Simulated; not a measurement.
Basis-set extrapolation for CH₅AlN₂ (`N=[CH][AlH][NH2]`) (PBE0-D4/def2-TZVP geometry, frozen core). Multiplicity 1, RHF reference.

```json
{"": "HF", "def2-TZVPP": "-391.673341", "def2-QZVPP": "-391.687978"}
{"": "MP2 correlation", "def2-TZVPP": "-0.654071", "def2-QZVPP": "-0.699934"}
{"": "CCSD(T) correlation", "def2-TZVPP": "-0.713619", "def2-QZVPP": "not run"}
```

Energies in hartree. Use E(X) = E(∞) + A·exp(−7.88·√X) for Hartree–Fock and E(X) = E(∞) + B·X^(−2.97) for correlation, with X = 3 and 4, and add CCSD(T) minus MP2 of the smaller set to the MP2 limit.

Q: What is the CCSD(T) energy at the basis-set limit?

A: HF limit: -391.687978 + (-0.014637) × 0.13774 = -391.68999. MP2 limit: -0.699934 + (-0.045863) × 0.74074 = -0.73391. Higher-order term: -0.713619 − (-0.654071) = -0.05955. Total: -392.48345 hartree, 2.63 eV below CCSD(T)/def2-TZVPP.

Wall times of runs on this molecule (9 atoms): PBE0-D4/def2-TZVPP single point, 2.1 s; PBE0-D4/def2-TZVP vibrational analysis, 90 s. They ran on 2 threads of Arm Neoverse V2. The hosts were shared with other jobs. The program was a development build.
